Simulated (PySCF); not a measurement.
**Dipole moment and polarisability of `CN[Si@@H](N)C[SiH3]`**

Species: C2H12N2Si2.
SMILES with atom numbers: `[CH3:1][NH:2][Si@@H:3]([NH2:4])[CH2:5][SiH3:6]` (hydrogens: H7, H8, H9 on C1; H10 on N2; H11 on Si3; H12, H13 on N4; H14, H15 on C5; H16, H17, H18 on Si6)

Structure used (PBE0-D3(BJ)/def2-SVP), in Å, numbered top down from 1:
```
atom  x, y, z in Å
C1    -1.6018    1.6591    0.5636
N2    -0.8774    0.9747   -0.4769
Si3   -0.4934   -0.7088   -0.5518
N4    -0.5701   -1.1822   -2.2120
C5     1.2365   -1.1684    0.0391
Si6    1.8454    0.0383    1.3438
H7    -2.1048    0.9228    1.2095
H8    -2.3885    2.3203    0.1577
H9    -0.9573    2.2727    1.2213
H10   -0.4395    1.5877   -1.1560
H11   -1.4755   -1.3338    0.3971
H12   -0.0433   -1.9858   -2.5336
H13   -1.4274   -1.0673   -2.7406
H14    1.2401   -2.1903    0.4555
H15    1.9437   -1.1498   -0.8079
H16    0.8065    0.2453    2.4015
H17    3.0873   -0.4592    2.0174
H18    2.1579    1.3669    0.7326
```

Level: CAM-B3LYP/def2-SVPD (PySCF), static field, nuclei fixed, core orbitals frozen in the response. The polarisability tensor in these axes (au):

```
x   96.80 -3.87  6.83
y   -3.87 91.93  6.65
z    6.83  6.65 95.10
```

Question: Give the principal values, the mean and the anisotropy Δα = √{½[(α1 − α2)² + (α2 − α3)² + (α1 − α3)²]}.

Answer: Principal values 82.77, 97.91 and 103.15 au; mean 94.61 au = 14.02 Å³ = 15.60 × 10⁻⁴⁰ C²·m²/J; Δα = 18.34 au (19 % of the mean).

Question: What is the dipole moment, and where does it point?

Answer: (-0.41, -0.46, -1.28) D, 1.42 D in size, pointing from the negative to the positive side. Measured along this direction, the outermost atoms are H17 and H16 at the negative end and H13 at the positive end.

Question: Find the Langevin capture rate constant for H3O+ (19.018 u) meeting this molecule (120.054 u), k = 2.342 × 10⁻⁹ cm³/s × √(α in Å³ / reduced mass in u).

Answer: The reduced mass is 16.42 u, so k = 2.16 × 10⁻⁹ cm³/s. The formula leaves out the permanent dipole, which adds to the capture rate.

Question: In TDDFT the mean static polarisability is Σ f/ω² over all singlet excitations (ω in hartree). How much of it do the 10 lowest give? Their energies (eV) and oscillator strengths: 6.20, 0.0075; 6.55, 0.0247; 6.76, 0.0241; 7.03, 0.0318; 7.29, 0.0138; 7.45, 0.0100; 7.69, 0.0104; 7.83, 0.0110; 7.95, 0.0066; 7.96, 0.0309.

Answer: They add up to 2.46 au, 2.6 % of the 94.61 au; the largest single term is 0.48 au, from the state at 7.03 eV. Terms in order: 0.14, 0.43, 0.39, 0.48, 0.19, 0.13, 0.13, 0.13, 0.08, 0.36 au. Higher excitations give the rest. The strengths listed sum to 0.171.

Question: How large is μ²/3kT at 400 K beside α?

Answer: In Gaussian units μ²/3kT = 12.17 Å³ against 14.02 Å³, a ratio of 0.87; the Debye molar polarisation (4π/3)N_A(α + μ²/3kT) is 66.1 cm³/mol, leaving out the vibrational part.

Geometry: PBE0-D3(BJ)/def2-SVP, one conformer, isolated molecule.

The run behind these numbers computed excited states and ΔSCF ions as well. Time: 4.2 min. Hardware: x86-64 server, one thread, shared host.
